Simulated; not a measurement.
Results of a calculation; reference values are marked as such.
The fluorine ion F2+, 7 electrons, occupied as [He] 2s2 2p3.

Code: a radial shooting solver on a logarithmic mesh with Libxc functionals. Model: scalar-relativistic Kohn-Sham, SCAN, spin-polarised, spherical densities, finite nucleus; open shells are filled with parallel spins first; meta-GGA in the generalised Kohn-Sham scheme; Fermi nuclear charge, rms radius 2.8976 fm.

Energy parts (eV):
total: -2664.197
kinetic: 2664.281
electron-nucleus: -6101.799
Hartree: 1029.535
exchange-correlation: -256.213

Orbitals (lengths in bohr, moments of r in powers of bohr; <r^-3> diverges for s and p1/2):
orbital	occ.	eigenvalue (eV)	<r^-3>	<r^4>
1s up	1	-717.1602	-	0.004656
1s down	1	-713.3123	-	0.004484
2s up	1	-72.9896	-	1.714
2s down	1	-63.4591	-	2.086
2p up	3	-52.8688	10.78	1.953

The highest occupied level is 2p up at -52.869 eV. The density falls to 0.001 e/bohr^3 at r = 2.43 bohr. The electron density at the nucleus is 469 e/bohr^3 (large components only). The spin density at the nucleus is -0.018 e/bohr^3 (1s -1.785, 2s 1.767). Spin moment in Bohr magnetons: 3. Summed over all electrons, <r^2> = 4.988 bohr^2, which gives a Langevin (diamagnetic) susceptibility term of -3.95 x 10^-6 cm^3/mol.

Empty levels of this run are not shown, since the potential may be unsettled where no density lies.

The calculation behind this took 0.19 s (wall time) on one thread (processor not recorded).
